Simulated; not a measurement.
Gas-phase reaction R1 → P1 + P2, each structure at its B3LYP-D3(BJ)/def2-SVP stationary point, reached from a drawn start (curvature not checked).
R1, F6Ir (SMILES [F][Ir]([F])([F])([F])([F])[F]) (charge 0, multiplicity 4):
```xyz
7

Ir     0.000     0.000     0.000
F     -0.108     1.737    -0.639
F      1.789     0.263     0.413
F      0.108    -1.737     0.639
F     -0.477     0.592     1.691
F     -1.789    -0.263    -0.412
F      0.477    -0.592    -1.691
```
P1, F5Ir (SMILES [F][Ir]([F])([F])([F])[F]) (charge 0, multiplicity 3):
```xyz
6

Ir    -0.13291    -0.11928     0.09291
F     -0.45523    -1.29253    -1.30183
F      1.24642    -1.25732     0.72153
F     -0.16280     0.73742     1.73337
F      1.08513     0.97411    -0.75821
F     -1.58060     0.95760    -0.48766
```
P2: F atom, charge 0, multiplicity 2.

P less R. No zero-point or thermal terms; open shells are unrestricted; no spin–orbit coupling. The spin states of the d-block species are the ones drawn and need not be the lowest.

Correlated levels freeze the cores.

Run with Gaussian orbitals. Each number belongs to the level named beside it. Elements past Kr take the def2 small-core potentials, without spin–orbit coupling.

Task: What is the computed reaction energy (MP2/def2-TZVPP)?

Result: 89.1 kcal/mol

Task: What is the computed reaction energy (CCSD(T)/def2-TZVPP)?

Result: 73.1 kcal/mol

Task: Predict the reaction energy from SVWN5/def2-TZVPP.

Result: 121.2 kcal/mol
